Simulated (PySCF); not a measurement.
PySCF input (MN15/def2-TZVPD):

```python
from pyscf import gto, scf, dft

mol = gto.M(
    atom='''
    Sn   -0.03671029    0.03918510   -0.01708420
    H     0.48868748   -1.34950674   -1.04798386
    H    -0.31208782   -1.02448347    1.41819917
    H     1.65891466    0.41473540    0.48399458
    ''',
    basis='def2-tzvpd',
    ecp='def2-tzvp',
    charge=-1,
    spin=0,
    verbose=4,
)

mf = dft.RKS(mol, xc='mn15').density_fit(auxbasis='def2-universal-jkfit')
mf.grids.level = 4
mf.conv_tol = 1e-9
mf.max_cycle = 100
mf.max_memory = 1500
mf.kernel()
if not mf.converged:
    mf = mf.newton()
    mf.kernel(mf.make_rdm1())
mf.analyze()
```

Output:

```
ECP def2-tzvp not found for  H
PySCF version 2.14.0

[INPUT] verbose = 4
[INPUT] num. atoms = 4
[INPUT] num. electrons = 26
[INPUT] charge = -1
[INPUT] spin (= nelec alpha-beta = 2S) = 0
[INPUT] symmetry False subgroup None
[INPUT] Mole.unit = angstrom
[INPUT] Symbol           X                Y                Z      unit          X                Y                Z       unit  Magmom
[INPUT]  1 Sn    -0.036710290000   0.039185100000  -0.017084200000 AA   -0.069372394053   0.074049107164  -0.032284459057 Bohr   0.0
[INPUT]  2 H      0.488687480000  -1.349506740000  -1.047983860000 AA    0.923485497704  -2.550198141855  -1.980402478365 Bohr   0.0
[INPUT]  3 H     -0.312087820000  -1.024483470000   1.418199170000 AA   -0.589760506613  -1.935993177444   2.680008021385 Bohr   0.0
[INPUT]  4 H      1.658914660000   0.414735400000   0.483994580000 AA    3.134894371426   0.783736320162   0.914617201974 Bohr   0.0

nuclear repulsion = 19.9295443135785
number of shells = 33
number of NR pGTOs = 130
number of NR cGTOs = 83
basis = def2-tzvpd
ecp = def2-tzvp

******** <class 'pyscf.df.df_jk.DFRKS'> ********
method = DFRKS
initial guess = minao
damping factor = 0
level_shift factor = 0
DIIS = <class 'pyscf.scf.diis.CDIIS'>
diis_start_cycle = 1
diis_space = 8
diis_damp = 0
SCF conv_tol = 1e-09
SCF conv_tol_grad = None
SCF max_cycles = 100
direct_scf = False
XC library pyscf.dft.libxc version 7.1.2
    S. Lehtola, C. Steigemann, M. J. T. Oliveira, and M. A. L. Marques,  SoftwareX 7, 1–5 (2018)
XC functionals = mn15
    H. S. Yu, X. He, S. L. Li, and D. G. Truhlar,  Chem. Sci. 7, 5032–5051 (2016)
    H. S. Yu, X. He, S. L. Li, and D. G. Truhlar,  Chem. Sci. 7, 5032–5051 (2016)
radial grids:
    Treutler-Ahlrichs [JCP 102, 346 (1995); DOI:10.1063/1.469408] (M4) radial grids

becke partition: Becke, JCP 88, 2547 (1988); DOI:10.1063/1.454033
pruning grids: <function nwchem_prune>
grids dens level: 4
symmetrized grids: False
atomic radii adjust function: <function treutler_atomic_radii_adjust>
small_rho_cutoff = 0
Set gradient conv threshold to 3.16228e-05
Initial guess from minao.
tot grids = 79256
******** <class 'pyscf.df.df.DF'> ********
auxbasis = def2-universal-jkfit
init E= -178.802871989764
  HOMO = -0.713038115942733  LUMO = -0.417508296575648  gap/eV = 8.04178
cycle= 1 E= -214.085192581269  delta_E= -35.3  |g|=  2.9  |ddm|=   31
  HOMO = 0.215545418809727  LUMO = 0.231984446423722  gap/eV = 0.44733
cycle= 2 E= -212.203964582015  delta_E= 1.88  |g|= 5.09  |ddm|= 15.5
  HOMO = 0.00522359482867252  LUMO = 0.180504622164764  gap/eV = 4.76964
cycle= 3 E= -215.629383918568  delta_E= -3.43  |g|= 0.267  |ddm|= 13.5
  HOMO = -0.0223791274233234  LUMO = 0.178672701156785  gap/eV = 5.47090
cycle= 4 E= -215.642817805476  delta_E= -0.0134  |g|= 0.0535  |ddm|= 0.664
  HOMO = -0.0354143213203146  LUMO = 0.170701781805249  gap/eV = 5.60870
cycle= 5 E= -215.643355310925  delta_E= -0.000538  |g|= 0.0104  |ddm|= 0.111
  HOMO = -0.0378394870108654  LUMO = 0.168002601021941  gap/eV = 5.60125
cycle= 6 E= -215.643382301013  delta_E= -2.7e-05  |g|= 0.00384  |ddm|= 0.0621
  HOMO = -0.0381894455846616  LUMO = 0.167553621873425  gap/eV = 5.59855
cycle= 7 E= -215.643386760734  delta_E= -4.46e-06  |g|= 0.000689  |ddm|= 0.0228
  HOMO = -0.03826195982999  LUMO = 0.167353833703609  gap/eV = 5.59509
cycle= 8 E= -215.643387095753  delta_E= -3.35e-07  |g|= 0.000154  |ddm|= 0.0128
  HOMO = -0.0383152480937534  LUMO = 0.167291302897298  gap/eV = 5.59484
cycle= 9 E= -215.643387120551  delta_E= -2.48e-08  |g|= 2.72e-05  |ddm|= 0.0043
  HOMO = -0.0383063726705517  LUMO = 0.167296980007848  gap/eV = 5.59475
cycle= 10 E= -215.643387121731  delta_E= -1.18e-09  |g|= 9.65e-06  |ddm|= 0.000357
  HOMO = -0.0383069917802681  LUMO = 0.167297276419528  gap/eV = 5.59478
cycle= 11 E= -215.643387121903  delta_E= -1.72e-10  |g|= 2.32e-06  |ddm|= 0.000156
  HOMO = -0.0383062071967126  LUMO = 0.167297913308523  gap/eV = 5.59477
Extra cycle  E= -215.643387121908  delta_E= -4.58e-12  |g|= 1.69e-06  |ddm|= 2.83e-05
converged SCF energy = -215.643387121908
**** SCF Summaries ****
Total Energy =                        -215.643387121907608
Nuclear Repulsion Energy =              19.929544313578496
One-electron Energy =                 -422.831224313533539
Two-electron Energy =                  187.258292878047428
Two-electron Coulomb Energy =          205.984059178390169
DFT Exchange-Correlation Energy =      -18.725766300342730
HOMO-LUMO gap [eV] =                     5.594773090370554
**** MO energy ****
MO #1   energy= -4.68752549065371  occ= 2
MO #2   energy= -3.11647312414824  occ= 2
MO #3   energy= -3.11647309767241  occ= 2
MO #4   energy= -3.11256003643604  occ= 2
MO #5   energy= -0.822993960524668 occ= 2
MO #6   energy= -0.822993938278116 occ= 2
MO #7   energy= -0.819243682265185 occ= 2
MO #8   energy= -0.81924366684327  occ= 2
MO #9   energy= -0.81696694763973  occ= 2
MO #10  energy= -0.313632169041814 occ= 2
MO #11  energy= -0.120186699541444 occ= 2
MO #12  energy= -0.120186403650299 occ= 2
MO #13  energy= -0.0383062071967126 occ= 2
MO #14  energy= 0.167297913308523  occ= 0
MO #15  energy= 0.192663276153271  occ= 0
MO #16  energy= 0.192663302827747  occ= 0
MO #17  energy= 0.232184925321763  occ= 0
MO #18  energy= 0.23537990204805   occ= 0
MO #19  energy= 0.235379943126194  occ= 0
MO #20  energy= 0.253570480531248  occ= 0
MO #21  energy= 0.254131343244352  occ= 0
MO #22  energy= 0.254131377516416  occ= 0
MO #23  energy= 0.318802205096924  occ= 0
MO #24  energy= 0.318802276628722  occ= 0
MO #25  energy= 0.320642367280405  occ= 0
MO #26  energy= 0.401835025940281  occ= 0
MO #27  energy= 0.40183530683713   occ= 0
MO #28  energy= 0.427900669217211  occ= 0
MO #29  energy= 0.429412940947306  occ= 0
MO #30  energy= 0.445371862878055  occ= 0
MO #31  energy= 0.445371942800664  occ= 0
MO #32  energy= 0.489395974287804  occ= 0
MO #33  energy= 0.489396124706113  occ= 0
MO #34  energy= 0.508709071569875  occ= 0
MO #35  energy= 0.561328519654684  occ= 0
MO #36  energy= 0.563333386171954  occ= 0
MO #37  energy= 0.563333453299533  occ= 0
MO #38  energy= 0.62481157804793   occ= 0
MO #39  energy= 0.625817313992044  occ= 0
MO #40  energy= 0.62581745347311   occ= 0
MO #41  energy= 0.681491713213807  occ= 0
MO #42  energy= 0.72894517435364   occ= 0
MO #43  energy= 0.728946490256389  occ= 0
MO #44  energy= 0.972020361429961  occ= 0
MO #45  energy= 1.0114044311594    occ= 0
MO #46  energy= 1.01490599037513   occ= 0
MO #47  energy= 1.01490649238583   occ= 0
MO #48  energy= 1.06817470602085   occ= 0
MO #49  energy= 1.0681749297003    occ= 0
MO #50  energy= 1.08000534317881   occ= 0
MO #51  energy= 1.22174400623938   occ= 0
MO #52  energy= 1.24615226692934   occ= 0
MO #53  energy= 1.24615318588506   occ= 0
MO #54  energy= 1.42308070307525   occ= 0
MO #55  energy= 1.42308102526034   occ= 0
MO #56  energy= 1.44044955194216   occ= 0
MO #57  energy= 1.44044993915384   occ= 0
MO #58  energy= 1.44943245459992   occ= 0
MO #59  energy= 1.85835202006991   occ= 0
MO #60  energy= 1.86654240993508   occ= 0
MO #61  energy= 1.86654644730953   occ= 0
MO #62  energy= 1.95445517530103   occ= 0
MO #63  energy= 1.97175768019926   occ= 0
MO #64  energy= 1.97176055997857   occ= 0
MO #65  energy= 2.20295281763271   occ= 0
MO #66  energy= 2.4041638666158    occ= 0
MO #67  energy= 2.40416689444697   occ= 0
MO #68  energy= 2.46615188128844   occ= 0
MO #69  energy= 2.53609532901766   occ= 0
MO #70  energy= 2.54116919010308   occ= 0
MO #71  energy= 2.55537602897302   occ= 0
MO #72  energy= 2.55537711812711   occ= 0
MO #73  energy= 2.69284574906183   occ= 0
MO #74  energy= 2.69284701836301   occ= 0
MO #75  energy= 2.81778687122527   occ= 0
MO #76  energy= 2.88609193375639   occ= 0
MO #77  energy= 2.88609340614176   occ= 0
MO #78  energy= 3.44723778753458   occ= 0
MO #79  energy= 35.639580129937    occ= 0
MO #80  energy= 36.7195988612485   occ= 0
MO #81  energy= 36.7195989104356   occ= 0
MO #82  energy= 36.7430493987005   occ= 0
MO #83  energy= 113.631702157288   occ= 0

WARN: Weak orthogonality for localized orbitals 3.0972851548572367e-09

 ** Mulliken pop on meta-lowdin orthogonal AOs  **
 ** Mulliken pop  **
pop of  0 Sn 4s           1.78115
pop of  0 Sn 5s           1.76196
pop of  0 Sn 6s           0.06849
pop of  0 Sn 7s           0.01474
pop of  0 Sn 8s           0.00976
pop of  0 Sn 9s           0.00138
pop of  0 Sn 10s          0.08524
pop of  0 Sn 4px          0.01030
pop of  0 Sn 4py          0.28875
pop of  0 Sn 4pz          0.28891
pop of  0 Sn 5px          1.66110
pop of  0 Sn 5py          1.71535
pop of  0 Sn 5pz          1.71534
pop of  0 Sn 6px          0.23996
pop of  0 Sn 6py          0.26019
pop of  0 Sn 6pz          0.27662
pop of  0 Sn 7px          0.18572
pop of  0 Sn 7py          0.00807
pop of  0 Sn 7pz          0.00749
pop of  0 Sn 8px          0.09141
pop of  0 Sn 8py          0.01121
pop of  0 Sn 8pz          0.01179
pop of  0 Sn 4dxy         1.32953
pop of  0 Sn 4dyz         1.32604
pop of  0 Sn 4dz^2        1.32614
pop of  0 Sn 4dxz         1.32858
pop of  0 Sn 4dx2-y2      1.99787
pop of  0 Sn 5dxy         0.27415
pop of  0 Sn 5dyz         0.29033
pop of  0 Sn 5dz^2        0.29034
pop of  0 Sn 5dxz         0.28055
pop of  0 Sn 5dx2-y2      0.00181
pop of  0 Sn 6dxy         0.20475
pop of  0 Sn 6dyz         0.22154
pop of  0 Sn 6dz^2        0.22241
pop of  0 Sn 6dxz         0.21557
pop of  0 Sn 6dx2-y2      0.00328
pop of  0 Sn 7dxy         0.15566
pop of  0 Sn 7dyz         0.14599
pop of  0 Sn 7dz^2        0.14591
pop of  0 Sn 7dxz         0.15132
pop of  0 Sn 7dx2-y2      0.00211
pop of  0 Sn 4f-3         0.00005
pop of  0 Sn 4f-2         0.00003
pop of  0 Sn 4f-1         0.00006
pop of  0 Sn 4f+0         0.00004
pop of  0 Sn 4f+1         0.00003
pop of  0 Sn 4f+2         0.00009
pop of  0 Sn 4f+3         0.00006
pop of  0 Sn 5f-3         0.00167
pop of  0 Sn 5f-2         0.00271
pop of  0 Sn 5f-1         0.00471
pop of  0 Sn 5f+0         0.00127
pop of  0 Sn 5f+1         0.00101
pop of  0 Sn 5f+2         0.00381
pop of  0 Sn 5f+3         0.00224
pop of  1 H 1s            1.65112
pop of  1 H 2s            0.06918
pop of  1 H 3s            0.01595
pop of  1 H 2px           0.01395
pop of  1 H 2py           0.02033
pop of  1 H 2pz           0.02575
pop of  1 H 3px           0.01948
pop of  1 H 3py           0.02049
pop of  1 H 3pz           0.02187
pop of  2 H 1s            1.65267
pop of  2 H 2s            0.06848
pop of  2 H 3s            0.01612
pop of  2 H 2px           0.01986
pop of  2 H 2py           0.01693
pop of  2 H 2pz           0.02400
pop of  2 H 3px           0.02380
pop of  2 H 3py           0.01982
pop of  2 H 3pz           0.01855
pop of  3 H 1s            1.65057
pop of  3 H 2s            0.06703
pop of  3 H 3s            0.01615
pop of  3 H 2px           0.02487
pop of  3 H 2py           0.02259
pop of  3 H 2pz           0.01198
pop of  3 H 3px           0.02031
pop of  3 H 3py           0.02596
pop of  3 H 3pz           0.01559
 ** Mulliken atomic charges  **
charge of    0Sn =      1.57342
charge of    1H =     -0.85812
charge of    2H =     -0.86023
charge of    3H =     -0.85507

WARN: System has nonzero charge -1; the dipole moment is origin-dependent.
Location of origin: [0. 0. 0.]

Dipole moment(X, Y, Z, Debye): -1.03339,  1.10305, -0.48092
```

The populations and charges printed by `analyze()` are taken on meta-Löwdin orbitals and are not reliable in this run with an ECP on Sn: the filled 4p and 4d shells come out far from full, so Sn +1.57 and H −0.86 should not be read as the charge distribution of SnH₃⁻. Plain Mulliken charges from the same calculation are −0.75 on Sn and −0.08 on each H.
